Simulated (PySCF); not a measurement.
N-methyl-N-silylmethanamine (C2H9NSi), SMILES CN(C)[SiH3]. Atoms are numbered in the order given.

```xyz
13

Si     1.3545     0.0110     0.0000
N     -0.3776    -0.1475     0.0000
C     -1.1472     0.0289    -1.2148
H     -0.5311    -0.1885    -2.1012
H     -2.0118    -0.6616    -1.2337
H     -1.5493     1.0579    -1.3289
C     -1.1472     0.0289     1.2148
H     -2.0118    -0.6616     1.2337
H     -0.5311    -0.1885     2.1012
H     -1.5493     1.0579     1.3289
H      1.8751     1.4208     0.0000
H      1.8781    -0.6521    -1.2292
H      1.8781    -0.6521     1.2292
```

Geometry optimised at B3LYP-D3(BJ)/def2-SVP.

Calculation: PBE/def2-TZVP (PySCF).

ESP charges are fitted to the potential on shells at 1.4 to 2.0 van der Waals radii. Atomic charges (e):

```
atom  Löwdin    IAO  meta-Löwdin  Mulliken  ESP fit
----  ------  -----  -----------  --------  -------
Si1     0.16   0.69         0.54      0.16     0.15
N2     -0.04  -0.47        -0.39     -0.15     0.07
C3     -0.35  -0.31        -0.24     -0.30    -0.50
H4      0.12   0.15         0.12      0.13     0.16
H5      0.11   0.14         0.11      0.12     0.15
H6      0.11   0.12         0.09      0.11     0.15
C7     -0.35  -0.31        -0.24     -0.30    -0.50
H8      0.11   0.14         0.11      0.12     0.15
H9      0.12   0.15         0.12      0.13     0.16
H10     0.11   0.12         0.09      0.11     0.15
H11    -0.05  -0.15        -0.12     -0.05    -0.06
H12    -0.03  -0.12        -0.09     -0.03    -0.05
H13    -0.03  -0.12        -0.09     -0.03    -0.05
```

Computed Mayer and Wiberg (Löwdin basis) orders of the bonds:
| bond | Mayer | Wiberg |
|---|---|---|
| Si1–N2 | 1.19 | 1.35 |
| N2–C3 | 1.00 | 1.35 |
| C3–H4 | 0.96 | 0.91 |
| C3–H5 | 0.96 | 0.91 |
| C3–H6 | 0.95 | 0.92 |
| N2–C7 | 1.00 | 1.35 |
| C7–H8 | 0.96 | 0.91 |
| C7–H9 | 0.96 | 0.91 |
| C7–H10 | 0.95 | 0.92 |
| Si1–H11 | 0.91 | 0.96 |
| Si1–H12 | 0.94 | 0.95 |
| Si1–H13 | 0.94 | 0.95 |
